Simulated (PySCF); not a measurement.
Several molecules and their computed UV-vis stick spectra, shuffled. Theory: TDDFT PBE0/def2-SVPD, vertical, gas phase, core orbitals frozen in the response in PySCF 2.14.0, density-fitted response routines. Geometries: GFN2-xTB; one conformer of each isolated species. Triplets are in the Tamm–Dancoff approximation. Ions are computed without counter-ions or solvent.

A. `C#C[Si@@](C)(O)P`
B. `FC1(F)COCOC1`
C. `C=CP=C=C(F)C=C`
D. `CC[PH2+]C`
E. `O=Cc1c[nH]nn1`

Lowest singlet levels (six at most, fewer where fewer were computed) with oscillator strengths:

1. 377 nm (f 0.002); 266 nm (f 0.004); 259 nm (f 0.110); 240 nm (f 0.009); 238 nm (f 1.298); 216 nm (f 0.015); T1 2.63 eV
2. 322 nm (f 0.000); 246 nm (f 0.000); 216 nm (f 0.210); 216 nm (f 0.008); 201 nm (f 0.001); 190 nm (f 0.009); T1 3.28 eV
3. 138 nm (f 0.030); 137 nm (f 0.015); 136 nm (f 0.001); 135 nm (f 0.000); 131 nm (f 0.004); 127 nm (f 0.007); T1 8.50 eV
4. 165 nm (f 0.000); 157 nm (f 0.035); 153 nm (f 0.005); 147 nm (f 0.004); 147 nm (f 0.020); 145 nm (f 0.061); T1 7.35 eV
5. 219 nm (f 0.004); 202 nm (f 0.063); 198 nm (f 0.011); 194 nm (f 0.011); 190 nm (f 0.008); 183 nm (f 0.055); T1 4.87 eV

Problem. Match each spectrum to its molecule.

Solution. 1 = C, 2 = E, 3 = D, 4 = B, 5 = A.
- A: S1 at 5.66 eV, HOMO→LUMO (77%), HOMO→LUMO+1 (13%); Löwdin shares by element: HOMO phosphorus 55%, carbon 19% or more, silicon 10% (atoms not listed hold the other 16%); LUMO carbon 36% or more, silicon 19%, oxygen 13% (atoms not listed hold the other 32%); HOMO -7.29 and LUMO -0.36 eV.
- B: S1 at 7.53 eV, HOMO→LUMO (92%); Löwdin shares by element: HOMO oxygen 58%, carbon 18% or more (atoms not listed hold the other 25%); LUMO carbon 37% or more, hydrogen 11% or more (atoms not listed hold the other 53%); HOMO -8.22 and LUMO 0.54 eV; point group Cs, 1 of its 6 listed states under f = 0.0005.
- C: S1 at 3.29 eV, HOMO→LUMO (98%); Löwdin shares by element: HOMO carbon 56% or more, phosphorus 16% (atoms not listed hold the other 28%); LUMO carbon 51% or more, phosphorus 32% (atoms not listed hold the other 17%); HOMO -6.86 and LUMO -2.17 eV.
- D: S1 at 8.96 eV, HOMO→LUMO (91%); Löwdin shares by element: HOMO carbon 47% or more, hydrogen 17% or more, phosphorus 13% (atoms not listed hold the other 23%); LUMO phosphorus 39%, hydrogen 25% or more, carbon 12% or more (atoms not listed hold the other 24%); HOMO -14.70 and LUMO -4.49 eV; point group Cs, 1 of its 6 listed states under f = 0.0005.
- E: S1 at 3.86 eV, HOMO→LUMO (95%); Löwdin shares by element: HOMO oxygen 61%, carbon 23% or more, hydrogen 8% or more; LUMO carbon 56%, oxygen 24% (atoms not listed hold the other 20%); HOMO -7.82 and LUMO -1.88 eV; point group Cs, 2 of its 6 listed states under f = 0.0005.

Cost: 5 timed runs behind this (TDDFT PBE0/def2-SVPD; inputs of 10 to 14 atoms) took 14 to 59 s of wall time each (median 33 s), on one thread of Arm Neoverse V1 or Intel Xeon Platinum 8259CL (where recorded). Some hosts were shared with other jobs.
